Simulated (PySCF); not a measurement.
PySCF was given this input:
```python
from pyscf import gto, scf
from pyscf.prop import polarizability

mol = gto.Mole()
mol.atom = '''
    Si    1.73564029    0.32382527    0.36573646
    N     0.38696513   -0.66633046   -0.09266546
    B    -0.94157810   -0.18002967   -0.19943805
    O    -1.14432465    1.13486494    0.07692494
    O    -2.01618031   -0.94854430   -0.55986719
    H     1.53352435    0.85705701    1.71418324
    H     1.92016479    1.40412475   -0.60503611
    H     2.86217394   -0.61786252    0.33141304
    H     0.55761516   -1.63721249   -0.29323210
    H    -2.05935074    1.40054974   -0.01294948
    H    -1.82991729   -1.86631378   -0.74530255
'''
mol.basis = '6-31g'
mol.verbose = 4
mol.build()

mf = scf.RHF(mol)
mf.kernel()
alpha = mf.Polarizability().polarizability()[2, 2]
print('alpha_zz =', alpha)
```

Task: What number of basis functions does PySCF with HF/6-31G, polarisability give?

Result: 61

Task: Estimate the HOMO-LUMO gap that HF/6-31G, polarisability returns for this input.

Result: 14.81 eV

Task: Predict the polarisability along z from HF/6-31G, polarisability.

Result: 30.2 bohr³

Task: Estimate the HOMO energy that HF/6-31G, polarisability returns for this input.

Result: -10.85 eV

Task: Estimate the total energy that HF/6-31G, polarisability returns for this input.

Result: -521.2916 Eh
